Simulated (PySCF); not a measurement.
CsF, singlet, at a GFN2-xTB geometry (such geometries of metal compounds can be far from the true shape) (core potentials on Cs).

The PySCF input:
```python
from pyscf import gto, scf, dft

mol = gto.M(
    atom='''
Cs   -0.000000   -0.000000   -0.324136
F     0.000000    0.000000    1.980834
''',
    basis='def2-svp',
    ecp={'Cs': 'def2-svp'},
    charge=0,
    spin=0,
    verbose=4,
)

mf = dft.RKS(mol)
mf.xc = 'blyp'
mf = mf.density_fit(auxbasis='def2-universal-jkfit')
mf.kernel()
```

What does this run give for the Mulliken (on the basis functions themselves) charges in atom order, dipole moment, HOMO-LUMO gap, total energy, HOMO energy, number of basis functions?


| Property | Value |
|---|---|
| Mulliken (on the basis functions themselves) charges in atom order | Cs1 0.49, F2 -0.49 |
| dipole moment | 6.66 D |
| HOMO-LUMO gap | 2.93 eV |
| total energy | -119.9140 Eh |
| HOMO energy | -4.27 eV |
| number of basis functions | 38 |
